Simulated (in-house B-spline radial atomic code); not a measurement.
Successive ionisation energies of protactinium; each step leads to the configuration of the next row (after the last: [Ar] 3d9). NIST's values go from ground level to ground level; the uncertainty of those that are theory runs from under 0.1 % in few-electron ions to several per cent in heavy many-electron ones. Computed with a B-spline radial code for spherical atoms: non-relativistic Hartree-Fock, average of the configuration, point nuclei.

This level leaves out relativity, spin-orbit splitting included, which matters for heavy ions.

```
  ion      configuration  ionisation energy (eV)  tabulated value (eV)    tabulated kind  computed minus tabulated (eV)  highest orbital  largest mean radius (bohr)
Pa50+           [Kr] 4d5                  2849.5                  2837  tabulated theory                             12               4d                     0.33586
Pa51+           [Kr] 4d4                  2921.8                  2968  tabulated theory                            -46               4d                     0.33455
Pa52+           [Kr] 4d3                       ?                     ?  tabulated theory                              ?                ?                           ?
Pa53+           [Kr] 4d2                  3068.3                  3119  tabulated theory                            -51               4d                     0.33195
Pa54+           [Kr] 4d1                       ?                     ?  tabulated theory                              ?                ?                           ?
Pa55+  [Ar] 3d10 4s2 4p6                  3421.7                  3488  tabulated theory                            -66               4p                     0.32939
Pa56+  [Ar] 3d10 4s2 4p5                  3492.6                  3558  tabulated theory                            -65               4p                      0.3283
Pa57+  [Ar] 3d10 4s2 4p4                  3563.9                  3637  tabulated theory                            -73               4p                     0.32721
Pa58+  [Ar] 3d10 4s2 4p3                  3635.7                  3709  tabulated theory                            -73               4p                     0.32614
Pa59+  [Ar] 3d10 4s2 4p2                  3707.9                  4077  tabulated theory                           -369               4p                     0.32507
Pa60+  [Ar] 3d10 4s2 4p1                  3780.5                  4161  tabulated theory                           -381               4p                     0.32401
Pa61+      [Ar] 3d10 4s2                       ?                     ?  tabulated theory                              ?                ?                           ?
Pa62+      [Ar] 3d10 4s1                  4030.4                  4454    semi-empirical                           -424               4s                     0.32167
Pa63+          [Ar] 3d10                  7213.0                  7181  tabulated theory                             32               3d                     0.16851
```

Task: Fill in the row of Pa52+.

Result: ionisation energy (eV): 2994.8; tabulated value (eV): 3040; computed minus tabulated (eV): -45; highest orbital: 4d; largest mean radius (bohr): 0.33324.

Task: Fill in the row of Pa54+.

Result: ionisation energy (eV): 3142.5; tabulated value (eV): 3193; computed minus tabulated (eV): -51; highest orbital: 4d; largest mean radius (bohr): 0.33067.

Task: Fill in the row of Pa61+.

Result: ionisation energy (eV): 3955.2; tabulated value (eV): 4370; computed minus tabulated (eV): -415; highest orbital: 4s; largest mean radius (bohr): 0.32296.

Task: Where is the largest jump?

Result: From Pa62+ to Pa63+, by a factor of 1.79 (4030.4 to 7213 eV); the highest orbital goes from 4s to 3d.

Timing: 15 timed runs behind this needed 0.04 to 0.07 s of wall time each (median 0.06 s), on one thread (processor not recorded).
